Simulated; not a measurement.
`ClC(Cl)I` + H₂O → `OC(Cl)I` + HCl  (formal hydrolysis of a C–Cl bond)

Computed with an electronic-structure code on PBE0-D4/def2-TZVP structures; ΔE is electronic, products minus reactants. CBS: MP2 limit from def2 TZ/QZ plus the TZ coupled-cluster correction, frozen cores. This one scheme is used for every species. Functionals use def2-TZVPP. def2 core potentials past Kr. For I outer-core shells are correlated without core-valence functions, which leaves a few kJ/mol of doubt a bond. Each species was taken in one conformer, which may not be the lowest.

CCSD(T)/CBS gives -2.8 kcal/mol.

Task: Another level gave -5.1 kcal/mol. Which?
A. CAM-B3LYP-D4/def2-TZVPP
B. CCSD/def2-TZVPP
C. HF/def2-TZVPP
D. MP2/def2-TZVPP

Result: B. CCSD/def2-TZVPP -5.1, MP2/def2-TZVPP -2.9, CAM-B3LYP-D4 -6.4, HF/def2-TZVPP -7.6 kcal/mol.

Largest T1 diagnostic among the species: 0.010.

Leaving LDA and LC-ωPBE aside and taking each functional with its dispersion term where it has one, the values, not all of them listed here, spread over 2.2 kcal/mol, from r2SCAN-D4 to PBE-QIDH. LDA lies −1.4 kcal/mol from PBE without D4. In def2-TZVPP, CCSD(T) changes the Hartree–Fock value by +2.8 kcal/mol (the triples alone add +0.2 kcal/mol) and MP2 changes it by +4.7 kcal/mol.

CCSD(T)/CBS has its own doubt, a few kJ/mol and more with outer-core shells, so smaller differences from it don't rank the levels.

Wall times of runs on species here (2 to 6 atoms): PBE0-D4/def2-TZVPP single point (4 runs), 0.2 to 3.7 s each; B3LYP-D4/def2-TZVPP single point (4 runs), 0.25 to 6 s each; PBE0-D4/def2-TZVP relaxation (4 runs), 0.65 to 36 s each; PBE0-D4/def2-TZVP vibrational analysis (4 runs), 0.8 s to 2 min each. They ran on 2 threads of Arm Neoverse V1 (where recorded). Some hosts were shared with other jobs. The program was a development build.
